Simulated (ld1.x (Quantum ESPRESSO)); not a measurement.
# nitrogen (N): TM pseudisation with PW91, non-relativistic reference atom.

* Element: nitrogen (N)
* Generator: ld1.x (Quantum ESPRESSO) 7.5
* Type: norm-conserving Troullier–Martins (Kleinman–Bylander form)
* Functional: PW91
* Relativity: non-relativistic
* Frozen core: [He]
* Valence charge: 5
* Reference configuration: 2s2 2p1 (charge +2)
* Partial waves: 2s (bound): rc 0.70 bohr; 3d channel at 6.49 Ry: rc 1.05 bohr; 2p (bound): rc 1.15 bohr
* Local potential: the p channel
* Core correction: none

Does the generator finish with these settings?

Yes, a potential is produced and its reference levels are reproduced.

Estimate the cutoffs (Ry, on a coarse ladder) from which the occupation-weighted sum of valence levels, in a spherical-Bessel basis at the reference potential, stays within 10 and 1 mRy of its value at 400 Ry.

140 Ry and 300 Ry.

Does the potential have ghost states?

No extra level below or beside the all-electron valence levels (s, d, p, f tested).

Which valence shell sets the plane-wave cutoff?

2s: its level needs 260 Ry to come within 1 mRy, against 90 Ry for 2p.

Tests: 2s2 2p3; 2s2 2p2; 2s2 2p0; 2s1 2p4; 2s2 2p2.5; 2s1 2p0; 2s1 2p3. Which has the largest error in its energy relative to the reference configuration, and how large is it?

2s1 2p0, with +382 meV (all-electron minus pseudo) on +125.04 eV.

Run time: the calculation behind this took 2.8 s of wall time on one thread (processor not recorded).
